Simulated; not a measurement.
Basis sets compared for the cluster BC₄. Total charge 0; doublet. Geometry r2SCAN-D4/def2-SVP. The program on 4 threads of Intel Xeon Platinum 8259CL on a shared host; times are rough, and most runs start from earlier orbitals.

Cartesian coordinates in Å:
```
B 1.635 2.021 0.525
C -1.605 -1.984 -0.515
C 0.784 0.969 0.251
C -0.808 -0.999 -0.259
C -0.006 -0.007 -0.002
```

At r2SCAN-D4/def2-TZVP, r2SCAN-D4/def2-TZVPD, PBE0-D4/def2-SVP, PBE0-D4/def2-TZVP and others the charge 0 doublet is spin-contaminated (final ⟨S²⟩ up to 0.87, 0.75 for a pure state). The structure comes from a short search, and lower isomers may exist.

Binding counts from free atoms (B doublet, C triplet) in the same basis, without a counterpoise term.

| level | functions | energy (Eh) | HOMO (eV) | LUMO (eV) | binding per atom (eV) | wall time |
| --- | --- | --- | --- | --- | --- | --- |
| PBE-D4/def2-SVP | 70 | -176.6026 | -6.69 | -5.22 | 5.53 | 0.8 s |
| PBE-D4/def2-TZVP | 155 | -176.7943 | -6.90 | -5.35 | 5.44 | 1.6 s |
| r2SCAN-D4/def2-TZVP | 155 | -176.9169 | -7.25 | -4.69 | 5.16 | 2.1 s |
| PBE0-D4/def2-SVP | 70 | -176.5952 | -8.16 | -4.16 | 5.24 | 0.95 s |
| PBE0-D4/def2-TZVP (with forces) | 155 | -176.7863 | -8.17 | -4.27 | 5.15 | 2 s |

(1) Estimate the rows for PBE-D4/def2-TZVPD, r2SCAN-D4/def2-TZVPD, PBE0-D4/def2-TZVPD.

Results:

(1) 
| level | functions | energy (Eh) | HOMO (eV) | LUMO (eV) | binding per atom (eV) | wall time |
| --- | --- | --- | --- | --- | --- | --- |
| PBE-D4/def2-TZVPD | 185 | -176.7947 | -6.92 | -5.36 | 5.44 | 2 s |
| r2SCAN-D4/def2-TZVPD | 185 | -176.9171 | -7.26 | -4.69 | 5.16 | 2.6 s |
| PBE0-D4/def2-TZVPD | 185 | -176.7866 | -8.17 | -4.27 | 5.15 | 2.5 s |
